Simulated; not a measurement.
The structure below was handed to an optimiser as a first guess. CH7FSi2 (intended: SMILES FC[SiH2][SiH3]), positions of C2 and Si3 exchanged.

```xyz
11

F     -1.6164    -1.5633     0.0354
C     -0.2984     0.7188    -0.3808
Si    -1.5457    -0.2920     0.5717
Si     1.7147    -0.2338    -0.2149
H     -1.2354    -0.3554     1.6349
H     -2.5411     0.1930     0.5051
H     -0.2422     2.0778     0.1773
H     -0.6960     0.7835    -1.7948
H      1.6564    -1.5938    -0.7709
H      2.1069    -0.2987     1.2006
H      2.6971     0.5639    -0.9635
```
Charge 0, spin multiplicity 1.

The numbers are results of PBE/def2-TZVP, restricted, not measurements.

After 17 energy evaluations the energy has fallen by 212.0 kcal/mol and it has relaxed to the isomer that the exchange itself set up, SMILES F[SiH2]C[SiH3]; no atom migrates. Against the start: Newly counted as bonds: C2–H7 (1.47 → 1.10 Å), C2–H8 (1.47 → 1.10 Å). The end point (C1): minimum.

Final geometry:
Bond lengths (Å): F1–Si3 1.623, C2–Si3 1.866, C2–Si4 1.890, C2–H7 1.104, C2–H8 1.102, Si3–H5 1.494, Si3–H6 1.494, Si4–H9 1.494, Si4–H10 1.496, Si4–H11 1.497; angles (°): Si3–C2–Si4 115.6, Si3–C2–H7 107.1, Si3–C2–H8 109.5, Si4–C2–H7 108.3, Si4–C2–H8 109.1, H7–C2–H8 106.8, F1–Si3–C2 109.5, F1–Si3–H5 107.5, F1–Si3–H6 106.9, C2–Si3–H5 110.7, C2–Si3–H6 111.9, H5–Si3–H6 110.1, C2–Si4–H9 110.6, C2–Si4–H10 110.0, C2–Si4–H11 110.3, H9–Si4–H10 108.9, H9–Si4–H11 108.7, H10–Si4–H11 108.4.

The intended structure (SMILES FC[SiH2][SiH3]) lies 53.0 kcal/mol higher at this level. Bonds are judged by distance (1.2 times the sum of covalent radii, 1.32 for bridging hydrogen, 1.5 where pieces are held stiffly; atoms across a flat four-ring of two O, N, S or halogen bridges, and doubly bridged s-block atoms, are not joined).
